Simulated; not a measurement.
Calculated with an electronic-structure code (gas phase, PBE0-D4/def2-TZVP geometries, no zero-point term in ΔE). CCSD(T)/CBS is the MP2 limit (def2-TZVPP, def2-QZVPP) plus CCSD(T) − MP2 in def2-TZVPP, frozen cores. DFT in def2-TZVPP. B3LYP here is the variant with VWN-RPA as its local correlation; programs differ in this. For Ga outer-core shells are correlated without core-valence functions, which leaves a few kJ/mol of doubt a bond. Scalar relativity is left out up to krypton. Each species was taken in one conformer, which may not be the lowest. Close contacts that the SMILES don't draw, and that count in the energies: Cl···B 2.10 Å in `B[CH](Cl)[GaH][OH]`.

`B[CH](Cl)[GaH][OH]` + `OBC=S` → `[OH][GaH][CH]=S` + `BC(Cl)BO`  (redistribution)

`B[CH](Cl)[GaH][OH]`:

Cartesian coordinates in Å:
```
B 0.735 0.305 -1.480
C -0.427 0.365 -0.427
Cl -1.148 -0.551 -1.857
Ga -0.302 -0.771 1.174
O 0.022 0.052 2.727
H 1.519 -0.599 -1.433
H 0.894 1.212 -2.239
H -0.985 1.297 -0.361
H -0.387 -2.319 1.219
H 0.080 1.008 2.678
```

`OBC=S`:

Cartesian coordinates in Å:
```
O 0.776 0.548 1.190
B 0.144 -0.304 0.354
C -0.480 0.310 -0.947
S -1.261 -0.587 -2.037
H 1.140 0.123 1.970
H 0.062 -1.476 0.590
H -0.382 1.386 -1.121
```

`[OH][GaH][CH]=S`:

Cartesian coordinates in Å:
```
O 1.058 -1.571 0.202
Ga 0.597 0.152 0.076
C -1.339 0.414 -0.190
S -1.957 1.894 -0.358
H 1.995 -1.732 0.329
H 1.658 1.289 0.171
H -2.013 -0.446 -0.229
```

`BC(Cl)BO`:

Z-matrix (Å, degrees):
```
C
Cl 1 1.796
B 1 1.590 2 111.4
B 1 1.541 2 115.6 3 -127.4
H 1 1.101 2 107.6 3 112.2
O 3 1.338 1 121.5 2 -5.7
H 3 1.195 1 119.7 2 173.6
H 4 1.196 1 117.4 2 -170.1
H 4 1.192 1 122.1 2 11.7
H 6 0.970 3 111.3 1 0.5
```

Task: Is it downhill or uphill in electronic energy at CCSD(T)/CBS, and by how much? (Best estimate.)

Result: The calculation gave: Downhill: ΔE = -0.14 eV.

Task: What do these levels give: ωB97X-V, ωB97M-V, B2PLYP, PBE, B3LYP, HF/def2-TZVPP, CCSD(T)/def2-TZVPP, HF/def2-QZVPP, MP2/def2-QZVPP, SCS-MP2/def2-QZVPP, MP2/CBS(def2), CCSD/CBS(def2)? (Estimate.)

Result: The calculation gave: ωB97X-V -0.20, ωB97M-V -0.17, B2PLYP -0.17, PBE -0.12, B3LYP -0.20, HF/def2-TZVPP -0.34, CCSD(T)/def2-TZVPP -0.13, HF/def2-QZVPP -0.34, MP2/def2-QZVPP -0.11, SCS-MP2/def2-QZVPP -0.14, MP2/CBS(def2) -0.11, CCSD/CBS(def2) -0.18 eV.

Largest T1 diagnostic among the species: 0.016.

In def2-TZVPP, CCSD(T) changes the Hartree–Fock value by +0.21 eV (the triples alone add +0.04 eV) and MP2 changes it by +0.24 eV.

Wall-clock times of runs on species here (7 to 10 atoms): PBE0-D4/def2-TZVPP single point (4 runs), 1.8 to 3.7 s each; wB97X-V/def2-TZVPP single point (4 runs), 4 to 9 s each; wB97M-V/def2-TZVPP single point (4 runs), 6 to 13 s each; MP2/def2-QZVPP single point (4 runs), 15 to 26 s each; CCSD(T)/def2-TZVPP single point (4 runs), 43 s to 3.1 min each; PBE0-D4/def2-TZVP vibrational analysis (3 runs), 80 s to 2.3 min each. They ran on 2 to 4 threads of various Arm Neoverse and Intel Xeon processors. The hosts were shared, and the program was a development build.
